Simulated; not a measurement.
Which isomer of BH5OSi2 gives these data?

These gas-phase data were calculated for one isomer of BH5OSi2 at PBE0-D3(BJ)/def2-SVP (harmonic, unscaled wavenumbers; equilibrium rotational constants with average atomic masses):

| Item | Value |
| --- | --- |
| rotational constants | 6.881, 4.387, 2.861 GHz |
| all wavenumbers above 1500 cm⁻¹ | 2618, 2246, 2234, 2232, 2220 |
| dipole moment | 1.16 D (PBE0/def2-TZVPD) |

Candidates:

(1) `O=B[SiH2][SiH3]`, a singlet
(2) `B1O[SiH2][SiH2]1`, a singlet

**Question.** Which structure fits?

**Answer.** Candidate (2). The band at 2618 cm⁻¹ lies where the B–H stretch is expected; (1) has no mode between 2350 and 2900 cm⁻¹.

The same quantities for all candidates:

```
     rotational constants (GHz)         wavenumbers above 1500 cm⁻¹  dipole (D)  E above the lowest, PBE0-D3(BJ)/def2-SVP (kcal/mol)
(1)         8.486, 1.934, 1.636  2250, 2246, 2240, 2234, 2229, 2036        3.57                                                  0.0
(2)         6.881, 4.387, 2.861        2618, 2246, 2234, 2232, 2220        1.16                                                  2.0
```

Harmonic stretches to hydrogen usually lie a few per cent above observed fundamentals. Each candidate is one conformer. Programs: an electronic-structure code.

Time and hardware: 6 timed runs behind this (inputs of 9 atoms) took 6.6 to 67 s of wall time each (median 15 s), on 2 threads of Arm Neoverse V1. Launch command: `dft run input.yaml --threads 2 --pin off --max-ram 4350MiB --events-out events.jsonl --progress --plain --runs-dir runs`. The hosts were shared, and the program was a development build.
